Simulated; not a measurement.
Consider the ligand exchange at the Si–C bond: `O=COC[SiH3]` + `C[SeH]` → `C[Se][SiH3]` + `COC=O`.

Isolated molecules relaxed with PBE0-D4/def2-TZVP; ΔE leaves out vibrations. CBS: MP2 limit from def2 TZ/QZ plus the TZ coupled-cluster correction, frozen cores. Functionals use def2-TZVPP. B3LYP here is the variant with VWN-RPA as its local correlation; programs differ in this. For Se outer-core shells are correlated without core-valence functions, which leaves a few kJ/mol of doubt a bond. Scalar relativity is left out up to krypton. One conformer a species, not always the lowest.

```json
{"level": "B3LYP-D4", "ΔE (kJ/mol)": "-77.8"}
{"level": "ωB97M-V", "ΔE (kJ/mol)": "-77.4"}
{"level": "B2PLYP", "ΔE (kJ/mol)": "-79.4"}
{"level": "MP2/CBS(def2)", "ΔE (kJ/mol)": "-87.7"}
```

(1) What does CCSD(T)/CBS give? (Estimate.)

Largest T1 diagnostic among the species: 0.015.

## Answers

(1) The program gave: -81.8 kJ/mol. The listed levels differ from it by 4.0, 4.4, 2.4, -5.9 kJ/mol.

From PBE to PBE0 (25 % exact exchange), in def2-TZVPP and without D4, ΔE moves by −3.3 kJ/mol.

CCSD(T)/CBS has its own doubt, a few kJ/mol and more with outer-core shells, so smaller differences from it don't rank the levels.

Wall-clock times of runs on species here (6 to 11 atoms): PBE0-D4/def2-TZVPP single point (4 runs), 1 to 7 s each on 2 to 4 threads; PBE0-D4/def2-TZVP vibrational analysis (3 runs), 43 s to 4 min each on 2 threads. The processor was AMD EPYC 9R45 (where recorded). Some hosts were shared, and the program was a development build.
